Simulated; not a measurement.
Reactions of `C[SiH2][Se][SiH3]`.

Gas-phase electronic energies from the program, PBE0-D4/def2-TZVP geometries. CBS: MP2 limit from def2 TZ/QZ plus the TZ coupled-cluster correction, frozen cores. This one scheme is used for every species, atoms too. For atomizations the MP2-based limit and the directly extrapolated one differ by several kJ/mol either way, and by 10 to 25 for some Ge, Se and Sn compounds, so smaller differences from it don't rank the levels. Open shells (•) are unrestricted, without spin–orbit coupling. Spin–orbit coupling would lower the free atoms: a little for C, Si; clearly for Se. Bonds to Se are less sure, by a few kJ/mol each and by 10 to 20 or more in all where they break to atoms, as the def2 sets lack core-valence functions. Scalar relativity is left out up to krypton. One conformer a species, not always the lowest.

Problem. Order these by ΔE at CCSD(T)/CBS, lowest first. (An estimate is asked.)
A. `C[SiH2][Se][SiH3]` + `C#N` → `C[SiH2][Se]C#N` + SiH₄
B. `C[SiH2][Se][SiH3]` + `N[SiH2]OP` → `C[SiH2]OP` + `N[SiH2][Se][SiH3]`
C. `C[SiH2][Se][SiH3]` → C• + 8 H• + Se• + 2 Si•
D. `C[SiH2][Se][SiH3]` + CH₃NH₂ → `NC[Se][SiH3]` + `C[SiH3]`
E. `C[SiH2][Se][SiH3]` + `OCF` → `C[SiH2]OCF` + `[SiH3][SeH]`
F. `C[SiH2][Se][SiH3]` + `CC=N` → `C/C=N\[SiH2]C` + `[SiH3][SeH]`
G. `C[SiH2][Se][SiH3]` + `C[Se]P` → `C[SiH2]P` + `C[Se][Se][SiH3]`

Solution. E (-17.1 kJ/mol), B (+11.7 kJ/mol), F (+38.8 kJ/mol), G (+53.9 kJ/mol), A (+94.7 kJ/mol), D (+107.7 kJ/mol), C (+3865.9 kJ/mol).

Largest T1 diagnostic: 0.014, for `C#N`.

Wall times of runs on species here (3 to 14 atoms): PBE0-D4/def2-TZVP relaxation (18 runs), 1.3 s to 2.7 min each; PBE0-D4/def2-TZVP vibrational analysis (15 runs), 3.6 s to 4.2 min each. They ran on 2 to 4 threads of various Arm Neoverse and Intel Xeon processors (where recorded). Some hosts were shared with other jobs. The program was a development build.
